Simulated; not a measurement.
Geometry optimisation, UKS r2SCANh-D4/STO-3G.

The input (input.yaml):

```yaml
crystal:
  periodic: [false, false, false]
  atoms:
    - { symbol: B, position_ang: [-1.71524, 0.03217, -0.93109] }
    - { symbol: C, position_ang: [-0.55387, -0.19282, -0.28297] }
    - { symbol: C, position_ang: [0.55405, 0.12861, 0.36754] }
    - { symbol: C, position_ang: [1.71505, 0.03204, 0.84652] }
magnetization:
  spin_polarized: true
  initial_magnetization: 1
basis:
  gaussian: { orbitals: STO-3G }
hamiltonian:
  xc: r2scanh
  dispersion: d4
relax:
  f_tol: 0.015
  max_steps: 40
```

Command:

```bash
$ dft run input.yaml --threads 1 --pin off --max-ram 2048MiB --backend cpu --events-out ev --progress --plain --runs-dir out
```

**Question.** Where does it end, and by what steps?

**Answer.** The forces met the threshold. Limits of this set-up: minimal basis. After 5 steps the energy has fallen by 0.349 eV; C2 moved furthest, 0.18 Å.

```
step  energy less start (eV)  largest force component (eV/Å)  accepted
   0                  0.0000                           4.834       yes
   1                 -0.2315                           1.433       yes
   2                 -0.2706                           0.604       yes
   3                 -0.3485                           0.214       yes
   4                 -0.3488                           0.038       yes
   5                 -0.3488                           0.008       yes
```

```xyz
4
Properties=species:S:1:pos:R:3
B -1.784 -0.047 -0.937
C -0.570 -0.016 -0.298
C 0.582 0.016 0.307
C 1.771 0.047 0.928
```

Whether the end is a true minimum wasn't checked by a vibrational analysis.

Time of the run: 94 s on 1 CPU thread of a shared host.
